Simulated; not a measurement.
Reaction (atomization): `C[CH2][Al]([OH])[F]` → Al• + 2 C• + F• + 6 H• + O•

Isolated molecules relaxed with PBE0-D4/def2-TZVP; ΔE leaves out vibrations. CBS: MP2 limit from def2 TZ/QZ plus the TZ coupled-cluster correction, frozen cores. This one scheme is used for every species, atoms too. Functionals use def2-TZVPP. B3LYP here is the variant with VWN-RPA as its local correlation; programs differ in this. HSE06 is defined as in plane-wave codes. No spin–orbit coupling; open shells (•) take unrestricted orbitals. Spin–orbit coupling would lower the free atoms: a little for Al, C, F, O. Each species was taken in one conformer, which may not be the lowest.

```
         level  ΔE (kcal/mol)  difference from CCSD(T)/CBS
   LDA (SPW92)         1169.0                        131.3
        PBE-D4         1046.4                          8.7
      HSE06-D4         1029.4                         -8.3
      PBE-QIDH         1026.3                        -11.4
           PBE         1042.1                          4.4
          PBE0         1025.2                        -12.5
         B3LYP         1023.7                        -14.0
       r2SCAN0         1018.9                        -18.8
         HSE06         1026.0                        -11.7
         BHLYP          996.9                        -40.8
     CAM-B3LYP         1034.2                         -3.5
       LC-ωPBE         1032.5                         -5.2
 HF/def2-TZVPP          772.3                       -265.4
 HF/def2-QZVPP          774.3                       -263.4
 MP2/CBS(def2)         1059.4                         21.7
CCSD/CBS(def2)         1024.6                        -13.1
   CCSD(T)/CBS         1037.7                            0
```

Largest T1 diagnostic among the species: 0.018.

From BLYP to BHLYP (50 % exact exchange), in def2-TZVPP and without D4, ΔE moves by −22.9 kcal/mol: exact exchange takes away binding that semilocal exchange gives to molecules. At CCSD(T), def2-SVP lies −56.1 kcal/mol from the extrapolated value and def2-TZVPP −26.1 kcal/mol: correlation converges slowly with the basis, and small sets miss more of it in the bonded molecule than in its fragments.

For atomizations the MP2-based limit and the directly extrapolated one differ by several kJ/mol either way, and by 10 to 25 for some Ge, Se and Sn compounds, so smaller differences from it don't rank the levels.

Wall-clock times of runs on species here (11 atoms): PBE-D4/def2-TZVPP single point, 1.9 s; PBE0-D4/def2-TZVPP single point, 2 s; CCSD(T)/def2-SVP single point, 3.7 s; PBE0-D4/def2-TZVP relaxation, 32 s; PBE0-D4/def2-TZVP vibrational analysis, 1.8 min; CCSD(T)/def2-TZVPP single point, 1.9 min. They ran on 4 threads of Arm Neoverse V2. The hosts were shared, and the program was a development build.
